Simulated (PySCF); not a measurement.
**Do core-level shifts follow atomic charges?**

Compound: C4H10AsF.
SMILES with atom numbers: `[CH3:1][C@H:2]([F:3])[CH2:4][CH2:5][AsH2:6]`

Binding energies: PySCF, delta-SCF UKS SCAN, pcX-2 on the ionised atom, pcseg-1 elsewhere, spin-free X2C. Charges: PBE0/pcSseg-1 ground-state density, for the ionised atom.

| atom | environment | C 1s (eV) | Mulliken (e) | IAO (e) | Hirshfeld (e) | ESP (e) |
| --- | --- | --- | --- | --- | --- | --- |
| C5 | chain CH2 carbon | 290.44 | -0.355 | -0.423 | -0.119 | -0.233 |
| C4 | chain CH2 carbon | 290.84 | -0.238 | -0.264 | -0.081 | -0.098 |
| C1 | methyl carbon | 290.93 | -0.252 | -0.426 | -0.122 | -0.637 |
| C2 | sp3 C–F carbon | 292.88 | +0.096 | +0.193 | +0.065 | +0.482 |

Task: Give the correlation coefficient and slope of binding energy on charge for each scheme.

Result: Mulliken: r = 0.99, slope 5.6 eV per e; Hirshfeld: r = 0.97, slope 12.0 eV per e; IAO: r = 0.96, slope 3.6 eV per e; ESP: r = 0.81, slope 1.9 eV per e. On 4 points no scheme stands out.

Task: The point-charge model writes a binding energy as kq + V + constant, with V the potential of the other atoms' charges at the site. What does it give with the ESP charges?

Result: V = Σ 14.40 eV Å × q/r over all other atoms: +2.64 eV at C5, +1.90 eV at C4, +9.04 eV at C1, -6.34 eV at C2. Fitting binding energy − V to q gives k = 15.5 eV per e and leaves an rms residual of 0.54 eV, against 0.56 eV for the fit on q alone. The model has no term for differences in relaxation between sites.

Isolated species at its PBE0-D3(BJ)/def2-SVP geometry (one conformer only).

Conformer computed: `[CH3:1][C@H:2]([F:3])[CH2:4][CH2:5][AsH2:6]`: C1–C2–C4–C5 174°, C2–C4–C5–As6 64°, H–As6–C5–C4 -86°, H–As6–C5–C4 -178°.

Time and hardware: of two timed runs behind this (inputs of 16 atoms), the shorter took 30 s of wall time and the longer 1.8 min, on one thread (processor not recorded). Among them: PBE0/pcSseg-1 NMR shielding, 30 s.
